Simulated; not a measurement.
Reactions of ClGaH$_{3}$NS, SMILES `[NH2][Ga]([SH])[Cl]`.

Gas-phase electronic energies from the program, PBE0-D4/def2-TZVP geometries. CCSD(T)/CBS is the MP2 limit (def2-TZVPP, def2-QZVPP) plus CCSD(T) − MP2 in def2-TZVPP, frozen cores. This one scheme is used for every species. Functionals use def2-TZVPP. Elements past krypton have def2 core potentials. For Cd, Ga, Ge, Mo, Sn outer-core shells are correlated without core-valence functions, which leaves a few kJ/mol of doubt a bond. Scalar relativity is left out up to krypton. One conformer a species, not always the lowest.

| reaction | PBE-D4 (eV) | CCSD/CBS(def2) (eV) | CCSD(T)/CBS(def2) (eV) |
| --- | --- | --- | --- |
| `[NH2][Ga]([SH])[Cl]` + `CC(=N)F` → `[CH3][Ga]([NH2])[Cl]` + `N=C(F)S` | 1.02 | 1.17 | 1.14 |
| `[NH2][Ga]([SH])[Cl]` + `C[N](C)[Mo]([OH])(=[S])=[S]` → `C[N](C)[Ga]([NH2])[SH]` + `[OH][Mo](=[S])(=[S])[Cl]` | 0.58 | 0.55 | 0.56 |
| `[NH2][Ga]([SH])[Cl]` + `C#CNC` → `C[NH][Ga]([SH])[Cl]` + `C#CN` | 0.12 | 0.14 | 0.13 |
| `[NH2][Ga]([SH])[Cl]` + `[F][GeH3]` → `[NH2][Ga]([F])[Cl]` + `[SH][GeH3]` | 0.19 | 0.20 | 0.21 |
| `[NH2][Ga]([SH])[Cl]` + `[CH3][Cd][F]` → `[F][Ga]([SH])[Cl]` + `[CH3][Cd][NH2]` | 0.27 | 0.35 | 0.32 |
| `[NH2][Ga]([SH])[Cl]` + `C[O][SnH]([Cl])[Cl]` → `C[O][Ga]([NH2])[Cl]` + `[SH][SnH]([Cl])[Cl]` | 0.04 | 0.04 | 0.06 |
| `[NH2][Ga]([SH])[Cl]` + `CC(F)(F)[SiH2]F` → `[NH2][Ga]([SH])[SiH2]F` + `CC(F)(F)Cl` | 1.14 | 1.39 | 1.35 |
| `[NH2][Ga]([SH])[Cl]` + `CB(C)Cl` → `[NH2][Ga]([Cl])[Cl]` + `CB(C)S` | -0.13 | -0.13 | -0.13 |
| `[NH2][Ga]([SH])[Cl]` + `[CH3][Mo](=[O])([OH])=[S]` → `[CH3][Ga]([NH2])[SH]` + `[O]=[Mo]([OH])(=[S])[Cl]` | -0.14 | 0.02 | -0.06 |
| `[NH2][Ga]([SH])[Cl]` + CH₄ → `[CH3][Ga]([NH2])[Cl]` + H₂S | 0.97 | 0.93 | 0.94 |

Largest T1 diagnostic: 0.025, for `[CH3][Mo](=[O])([OH])=[S]`, so its coupled-cluster energy is less sure.

Wall times of runs on species here (3 to 15 atoms): PBE-D4/def2-TZVPP single point (30 runs), 0.2 to 11 s each on 2 to 4 threads, plus one NVIDIA H100 GPU for 2 of the runs; PBE0-D4/def2-TZVP vibrational analysis (27 runs), 1.7 s to 6.8 min each on 2 to 4 threads, plus one NVIDIA H100 GPU for 3 of the runs. They ran on various AMD EPYC, Arm Neoverse and Intel Xeon processors (where recorded). Some hosts and some GPUs were shared, and the program was a development build.
